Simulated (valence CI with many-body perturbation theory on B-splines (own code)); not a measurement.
## Energy levels of Fr XXIII

Method: configuration interaction combined with many-body perturbation theory (CI+MBPT): five valence electrons over a frozen Dirac-Fock core [Kr] 4d10 4f14, a basis of 11 s, 11 p, 10 d, 8 f, 5 g, 2 h functions for each j, with the one-electron correlation potential Σ1, the two-electron term Σ2, the three-electron term Σ3, Breit, model QED; selected CI, second order for the rest, scaled by the run's own slope (own B-spline code, finite nucleus).

No measured levels were compared; by estimate levels hold to about 250 cm⁻¹ or 0.2 % of their energy and the worst to 1 %, as in measured heavy ions of charge 2 to 7; those with d or f electrons hold less well. The list stops below the first excitations out of the core.

Levels 1 to 7 of 7, with energies above the lowest level, (5s^2 5p1/2^2 5p3/2) J=3/2. "Leading %" is the weight of the configuration and term that name the level; weights of strongly mixed levels are sums over their largest components and can fall short, so below about 35 % the name and the second component can differ from the true leading terms, or belong to a minority configuration. In the jj column 3d3/2^4 stands for four electrons in 3d with j = 3/2. Lifetimes count E1, E2, E3, M1 and M2 decay at the calculated energies, and are blank where another channel may lead or the interval is too uncertain; long ones can be off by a factor of two.

```
No.  Configuration  Term    J  E (cm⁻¹)  Leading %  Lifetime    Second component                 Leading jj
  1        5s2 5p3   2P°  3/2         0         46              27 % 5s2 5p3 4S°  5s^2 5p1/2^2 5p3/2 (99 %)
  2        5s2 5p3   4S°  3/2    339610         54   1.32 μs    45 % 5s2 5p3 2D°  5s^2 5p1/2 5p3/2^2 (99 %)
  3        5s2 5p3   2D°  5/2    363280         99   5.12 μs                      5s^2 5p1/2 5p3/2^2 (99 %)
  4        5s2 5p3   2P°  1/2    393270         99   1.80 μs                      5s^2 5p1/2 5p3/2^2 (99 %)
  5     5s2 5p2 5d    2D  3/2    704410         37    155 ps  34 % 5s2 5p2 5d 4F  5s^2 5p1/2^2 5d3/2 (96 %)
  6        5s2 5p3   2P°  3/2    737570         52    629 ns    28 % 5s2 5p3 2D°        5s^2 5p3/2^3 (98 %)
  7         5s 5p4    4P  5/2    765650         43   70.6 ps      15 % 5s 5p4 2D  5s 5p1/2^2 5p3/2^2 (58 %)
```

The ionisation energy to 5s2 5p2 3P_0 of the next ion comes out as 599.75 eV (NIST: 620 ± 30 eV (theoretical)). All 7 levels together are meant to be complete up to 803640 cm⁻¹.

Cost: the run behind this needed 2.2 min of wall time on one thread of Arm Neoverse V1. The host was shared, so the time is rough.
